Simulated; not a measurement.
Two structures of C$_{2}$H$_{10}$AlClHfO$_{4}$, singlet, reached by relaxing down either side of one saddle point (PBE0-D4/def2-TZVP). Energies are electronic, without zero-point energy. Computed with an electronic-structure code (basis: def2-TZVPP and def2-QZVPP); correlated methods freeze the cores. Core potentials replace the inner electrons of the atoms past krypton. Extrapolation: Hartree–Fock as exp(−7.88 √X), correlation as X^−2.97. First:

| atom | x (Å) | y (Å) | z (Å) |
| --- | --- | --- | --- |
| Al1 | 0.6939 | -1.0601 | 0.3881 |
| C2 | 2.5849 | -0.7905 | 0.7903 |
| C3 | -0.1082 | -2.8250 | 0.1527 |
| Cl4 | -0.5907 | 0.1994 | 1.7920 |
| H5 | 0.3833 | 0.0215 | -1.8688 |
| O6 | 0.1324 | 0.0962 | -0.9457 |
| Hf7 | -1.1482 | 1.7179 | -0.3951 |
| O8 | -0.3065 | 3.2366 | 0.4401 |
| O9 | -1.1926 | 2.2011 | -2.2744 |
| O10 | -3.0093 | 1.5087 | 0.0415 |
| H11 | 2.8681 | -1.2847 | 1.7253 |
| H12 | 2.8359 | 0.2694 | 0.8935 |
| H13 | 3.2294 | -1.2057 | 0.0076 |
| H14 | 0.3533 | -3.3718 | -0.6772 |
| H15 | 0.0218 | -3.4437 | 1.0464 |
| H16 | -1.1818 | -2.7678 | -0.0494 |
| H17 | -0.1278 | 3.6897 | 1.2592 |
| H18 | -1.7388 | 2.5252 | -2.9848 |
| H19 | -3.6991 | 1.2836 | 0.6585 |

Second:

Al1  (-0.017, -1.139, 1.232)
C2  (2.296, -0.463, -0.609)
C3  (-0.171, -2.978, 0.652)
Cl4  (0.981, -0.721, 3.046)
H5  (1.832, 0.428, -1.030)
O6  (-0.820, 0.147, 0.502)
Hf7  (-1.358, 1.827, -0.317)
O8  (-1.543, 3.197, 1.030)
O9  (0.062, 2.288, -1.567)
O10  (-3.040, 1.588, -1.243)
H11  (2.408, -0.348, 0.473)
H12  (3.291, -0.609, -1.030)
H13  (1.696, -1.343, -0.855)
H14  (-0.487, -3.049, -0.391)
H15  (0.775, -3.512, 0.769)
H16  (-0.913, -3.506, 1.260)
H17  (-1.361, 3.690, 1.822)
H18  (0.335, 2.769, -2.342)
H19  (-3.966, 1.734, -1.402)
(Å)

Which bonds change from the first to the second?

C₂H₁₀AlClHfO₄ ([CH3][Al]1([CH3])[OH][Hf]([OH])([OH])([OH])[Cl]1) → CH₆AlClHfO₄ ([CH3][Al]([Cl])[O][Hf]([OH])([OH])[OH]) + CH₄; bonds formed: C2–H5; dative contacts that become bonds: Al1–O6; bonds broken: Al1–C2, Cl4–Hf7, H5–O6.

Give the saddle point's structure and its height above each. (Judge from chemistry; the value comes from the calculation.)

By the calculation: 133.2 kJ/mol above the first and 154.1 kJ/mol above the second (CCSD(T) at an estimated basis limit (MP2 extrapolated from triple and quadruple zeta, plus CCSD(T) − MP2 in triple zeta)).
```
19
angstrom
Al 0.2698 -1.0219 0.5766
C 2.3092 -0.5686 0.2778
C -0.1675 -2.8977 0.3696
Cl -0.4756 -0.0269 2.3367
H 1.2048 0.0449 -0.4730
O 0.0419 0.1848 -0.7608
Hf -1.1148 1.8263 -0.7349
O -0.3151 3.0975 0.4898
O -1.0934 2.6261 -2.4888
O -2.8835 1.2553 -0.2336
H 2.5081 -0.6908 1.3510
H 2.8517 0.3472 0.0183
H 2.7758 -1.3969 -0.2584
H 0.2013 -3.2975 -0.5789
H 0.2605 -3.5006 1.1757
H -1.2507 -3.0488 0.3968
H -0.1239 3.1220 1.4258
H -1.4653 2.9173 -3.3151
H -3.5335 1.0284 0.4249
```

The T1 diagnostic stays at or below 0.015.

The step is the kind of ligand exchange by which a precursor binds to a hydroxyl group, or is hydrolysed, in atomic layer deposition of oxides. Here a small cluster stands in for the surface site.

Labels in which every atom is bracketed show which atoms are joined, not bond orders.

For scale, one of the runs: CCSD(T)/def2-TZVPP, 466 basis functions, launched by `dft run in.yaml --threads 4 --pin off --events-out ev --progress --plain --max-ram 63488MiB --backend cuda --devices 0, --max-vram 37GiB`. Time: 51 s of wall clock on 4 CPU threads of an AMD EPYC 7R13 and a share of one NVIDIA H100; the host was shared. Peak host memory: 1.2 GiB.
